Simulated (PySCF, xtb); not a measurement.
B(H)2(OH)(MeCN) (C2H6BNO), SMILES BO.CC#N (of its parts, which are bonded in the computed structure), neutral, multiplicity 1.

Harmonic wavenumbers (cm⁻¹) from GFN2-xTB in xtb at its own minimum, in rising order: 21, 78, 99, 299, 340, 373, 398, 484, 800, 908, 951, 990, 1000, 1004, 1059, 1107, 1188, 1362, 1409, 1410, 2372, 2415, 2462, 3008, 3011, 3016, 3661.

### Question
What does PySCF with B3LYP-D3(BJ)/def2-SVP give at its own minimum? (Estimate from the structure and the level; the computed values follow.)

### Answer
21, 75, 118, 208, 347, 374, 428, 519, 835, 947, 974, 1038, 1039, 1067, 1136, 1156, 1247, 1386, 1435, 1437, 2405, 2438, 2470, 3047, 3142, 3143, 3873. Paired by order, the mean absolute difference is 47 cm⁻¹ and the zero-point energies are 50.4 and 51.9 kcal/mol.
